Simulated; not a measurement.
Reactions of BCl$_{3}$FHSi (`FB[Si](Cl)(Cl)Cl`).

Isolated molecules relaxed with PBE0-D4/def2-TZVP; ΔE leaves out vibrations. CCSD(T)/CBS adds triple-zeta CCSD(T) − MP2 to the extrapolated MP2 energy (def2 sets, frozen cores). This one scheme is used for every species, atoms too. DFT in def2-TZVPP. Open shells (•) are unrestricted, without spin–orbit coupling. Spin–orbit coupling would lower the free atoms: a little for B, Cl, F, Si. Bonds to Br, Ge, Se are less sure, by a few kJ/mol each and by 10 to 20 or more in all where they break to atoms, as the def2 sets lack core-valence functions. Scalar relativity is left out up to krypton. Each species was taken in one conformer, which may not be the lowest.

```
                                                                  reaction  CCSD(T)/CBS(def2) (kJ/mol)
                   `FB[Si](Cl)(Cl)Cl` + H₂Se → `FB[SeH]` + `Cl[SiH](Cl)Cl`                        -100
         `FB[Si](Cl)(Cl)Cl` + `C[SiH2]N` → `C[SiH](N)BF` + `Cl[SiH](Cl)Cl`                           8
                  `FB[Si](Cl)(Cl)Cl` + H₂Se → `Cl[Si](Cl)(Cl)[SeH]` + `BF`                         -85
`FB[Si](Cl)(Cl)Cl` + `O[SiH2][SiH3]` → `FBO[SiH2][SiH3]` + `Cl[SiH](Cl)Cl`                        -181
                      `FB[Si](Cl)(Cl)Cl` + HBr → `Cl[Si](Cl)(Cl)Br` + `BF`                           ?
                       `FB[Si](Cl)(Cl)Cl` + H–F → `F[Si](Cl)(Cl)Cl` + `BF`                           ?
             `FB[Si](Cl)(Cl)Cl` + `CC(C)N` → `CC(C)N[Si](Cl)(Cl)Cl` + `BF`                           ?
          `FB[Si](Cl)(Cl)Cl` + `B[SiH2]O` → `B[SiH2]OBF` + `Cl[SiH](Cl)Cl`                        -181
 `FB[Si](Cl)(Cl)Cl` + `F[CH2][GeH3]` → `FB[CH2][GeH3]` + `F[Si](Cl)(Cl)Cl`                        -306
                           `FB[Si](Cl)(Cl)Cl` → B• + 3 Cl• + F• + H• + Si•                        2493
```

Q: Fill in the missing values. (Estimate.)

A: The calculation gave: `FB[Si](Cl)(Cl)Cl` + HBr → `Cl[Si](Cl)(Cl)Br` + `BF`: -109.7 kJ/mol; `FB[Si](Cl)(Cl)Cl` + H–F → `F[Si](Cl)(Cl)Cl` + `BF`: -160.9 kJ/mol; `FB[Si](Cl)(Cl)Cl` + `CC(C)N` → `CC(C)N[Si](Cl)(Cl)Cl` + `BF`: -101.5 kJ/mol.

Largest T1 diagnostic: 0.014, for B•.

Wall-clock times of runs on species here (2 to 16 atoms): PBE0-D4/def2-TZVPP single point (20 runs), 0.15 to 3.8 s each on 2 to 4 threads, plus one NVIDIA H100 GPU for one of the runs; PBE0-D4/def2-TZVP vibrational analysis (18 runs), 1.2 s to 2.6 min each on 2 to 4 threads, plus one NVIDIA H100 GPU for one of the runs. They ran on various AMD EPYC, Arm Neoverse and Intel Xeon processors (where recorded). Some hosts and some GPUs were shared, so the times are rough. The program was a development build.
